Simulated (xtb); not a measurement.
xtb input (GFN2-xTB) for RbF in the triplet state. This is an excited state (the ground state is the ionic closed-shell singlet), and the optimisation pulls it apart into a loosely bound pair of nearly neutral atoms:

```bash
xtb mol.xyz --gfn 2 --ohess tight --chrg 0 --uhf 2
```
mol.xyz:
```
2

Rb    -0.61745750    -0.51089585    -0.80387328
F      0.59385094     0.50717782     0.81057741
```

Output:

```
-----------------------------------------------------------
     |                   =====================                   |
     |                           x T B                           |
     |                   =====================                   |
     |                         S. Grimme                         |
     |          Mulliken Center for Theoretical Chemistry        |
     |                    University of Bonn                     |
      -----------------------------------------------------------

   xtb is free software: you can redistribute it and/or modify it under
   the terms of the GNU Lesser General Public License as published by
   the Free Software Foundation, either version 3 of the License, or
   (at your option) any later version.

   xtb is distributed in the hope that it will be useful,
   but WITHOUT ANY WARRANTY; without even the implied warranty of
   MERCHANTABILITY or FITNESS FOR A PARTICULAR PURPOSE.  See the
   GNU Lesser General Public License for more details.

   Cite this work as:
   * C. Bannwarth, E. Caldeweyher, S. Ehlert, A. Hansen, P. Pracht,
     J. Seibert, S. Spicher, S. Grimme, WIREs Comput. Mol. Sci., 2020, 11,
     e01493. DOI: 10.1002/wcms.1493

   for GFN2-xTB:
   * C. Bannwarth, S. Ehlert and S. Grimme., J. Chem. Theory Comput., 2019,
     15, 1652-1671. DOI: 10.1021/acs.jctc.8b01176
   for GFN1-xTB:
   * S. Grimme, C. Bannwarth, P. Shushkov, J. Chem. Theory Comput., 2017,
     13, 1989-2009. DOI: 10.1021/acs.jctc.7b00118
   for GFN0-xTB:
   * P. Pracht, E. Caldeweyher, S. Ehlert, S. Grimme, ChemRxiv, 2019, preprint.
     DOI: 10.26434/chemrxiv.8326202.v1
   for GFN-FF:
   * S. Spicher and S. Grimme, Angew. Chem. Int. Ed., 2020, 59, 15665-15673.
     DOI: 10.1002/anie.202004239

   for ALPB and GBSA implicit solvation:
   * S. Ehlert, M. Stahn, S. Spicher, S. Grimme, J. Chem. Theory Comput.,
     2021, 17, 4250-4261. DOI: 10.1021/acs.jctc.1c00471

   for ddCOSMO and CPCM-X implicit solvation:
   * M. Stahn, S. Ehlert, S. Grimme, J. Phys. Chem. A,
     2023, XX, XXXX-XXXX. DOI: 10.1021/acs.jpca.3c04382

   for DFT-D4:
   * E. Caldeweyher, C. Bannwarth and S. Grimme, J. Chem. Phys., 2017,
     147, 034112. DOI: 10.1063/1.4993215
   * E. Caldeweyher, S. Ehlert, A. Hansen, H. Neugebauer, S. Spicher,
     C. Bannwarth and S. Grimme, J. Chem. Phys., 2019, 150, 154122.
     DOI: 10.1063/1.5090222
   * E. Caldeweyher, J.-M. Mewes, S. Ehlert and S. Grimme, Phys. Chem. Chem. Phys.
     2020, 22, 8499-8512. DOI: 10.1039/D0CP00502A

   for sTDA-xTB:
   * S. Grimme and C. Bannwarth, J. Chem. Phys., 2016, 145, 054103.
     DOI: 10.1063/1.4959605

   in the mass-spec context:
   * V. Asgeirsson, C. Bauer and S. Grimme, Chem. Sci., 2017, 8, 4879.
[...]

Wiberg/Mayer (AO) data.
largest (>0.10) Wiberg bond orders for each atom

 ---------------------------------------------------------------------------
     #   Z sym  total        # sym  WBO       # sym  WBO       # sym  WBO
 ---------------------------------------------------------------------------
     1  37 Rb   0.019
     2   9 F    0.019
 ---------------------------------------------------------------------------

molecular dipole:
                 x           y           z       tot (Debye)
 q only:        0.048       0.040       0.064
   full:        0.176       0.148       0.235       0.836
molecular quadrupole (traceless):
                xx          xy          yy          xz          yz          zz
 q only:       -0.002      -0.002       0.000      -0.002       0.000       0.002
  q+dip:        0.142      -0.795       0.428      -1.257      -1.051      -0.570
   full:        0.182      -1.004       0.541      -1.589      -1.330      -0.723

           -------------------------------------------------
          |                Geometry Summary                 |
           -------------------------------------------------

      molecular mass/u    :      104.4660668
   center of mass at/Å    :       -0.8183875      -0.6797638      -1.0716621
  moments of inertia/u·Å² :        0.1788349E-13   0.3479621E+03   0.3479621E+03
rotational constants/cm⁻¹ :        0.9426364E+15   0.4844676E-01   0.4844676E-01

           -------------------------------------------------
          |               Frequency Printout                |
Molecule has the following symmetry elements: (Cinf) (sigma)
It seems to be the Cinfv point group
           -------------------------------------------------
 vibrational frequencies (cm⁻¹)
eigval :        0.00     0.00     0.00     0.00     0.00    41.32
 reduced masses (amu)
   1: 31.09   2: 31.09   3: 73.38   4: 73.38   5: 73.38   6: 31.09
 IR intensities (km·mol⁻¹)
   1:  0.08   2:  0.08   3:  0.00   4:  0.00   5:  0.00   6:  3.90
 Raman intensities (Ä⁴*amu⁻¹)
   1:  0.00   2:  0.00   3:  0.00   4:  0.00   5:  0.00   6:  0.00
 output can be read by thermo (or use thermo option).
 writing <g98.out> molden fake output.
 recommended (thermochemical) frequency scaling factor: 1.0
           -------------------------------------------------
          |             Thermodynamic Functions             |
           -------------------------------------------------

cin symmetry found (for desy threshold:  0.10E+00) used in thermo

          ...................................................
          :                      SETUP                      :
          :.................................................:
          :  # frequencies                           1      :
          :  # imaginary freq.                       0      :
          :  linear?                              true      :
          :  only rotor calc.                    false      :
          :  symmetry                              cin      :
          :  rotational number                       1      :
          :  scaling factor                  1.0000000      :
          :  rotor cutoff                   50.0000000 cm⁻¹ :
          :  imag. cutoff                  -20.0000000 cm⁻¹ :
          :.................................................:

    mode    ω/cm⁻¹     T·S(HO)/kcal·mol⁻¹    T·S(FR)/kcal·mol⁻¹   T·S(vib)
   ------------------------------------------------------------------------
       1     41.32    -1.54886 ( 31.80%)    -1.11253 ( 68.20%)    -1.25129
   ------------------------------------------------------------------------

   temp. (K)  partition function   enthalpy   heat capacity  entropy
                                   cal/mol     cal/K/mol   cal/K/mol   J/K/mol
 298.15  VIB   5.53                  535.395      1.308      4.197
         ROT  0.428E+04              592.502      1.987     18.603
         INT  0.237E+05             1127.897      3.295     22.800
         TR   0.103E+28             1481.254      4.968     39.830
         TOT                        2609.1506     8.2629    62.6300   262.0441

       T/K    H(0)-H(T)+PV         H(T)/Eh          T*S/Eh         G(T)/Eh
   ------------------------------------------------------------------------
    298.15    0.415795E-02    0.425207E-02    0.297576E-01   -0.255055E-01
   ------------------------------------------------------------------------

         :::::::::::::::::::::::::::::::::::::::::::::::::::::
         ::                  THERMODYNAMIC                  ::
         :::::::::::::::::::::::::::::::::::::::::::::::::::::
         :: total free energy          -4.805771223421 Eh   ::
         ::.................................................::
         :: total energy               -4.780265741242 Eh   ::
         :: zero point energy           0.000094128142 Eh   ::
         :: G(RRHO) w/o ZPVE           -0.025599610321 Eh   ::
         :: G(RRHO) contrib.           -0.025505482179 Eh   ::
         :::::::::::::::::::::::::::::::::::::::::::::::::::::

optimized geometry written to: xtbopt.xyz

           -------------------------------------------------
          | TOTAL ENERGY               -4.780265741242 Eh   |
          | TOTAL ENTHALPY             -4.776013666908 Eh   |
          | TOTAL FREE ENERGY          -4.805771223421 Eh   |
          | GRADIENT NORM               0.000046480982 Eh/α |
          | HOMO-LUMO GAP               2.907502101414 eV   |
           -------------------------------------------------

------------------------------------------------------------------------
------------------------------------------------------------------------
 total:
Note: The following floating-point exceptions are signalling: IEEE_UNDERFLOW_FLAG IEEE_DENORMAL
normal termination of xtb
 SCF:
 ANC optimizer:
 analytical hessian:
```
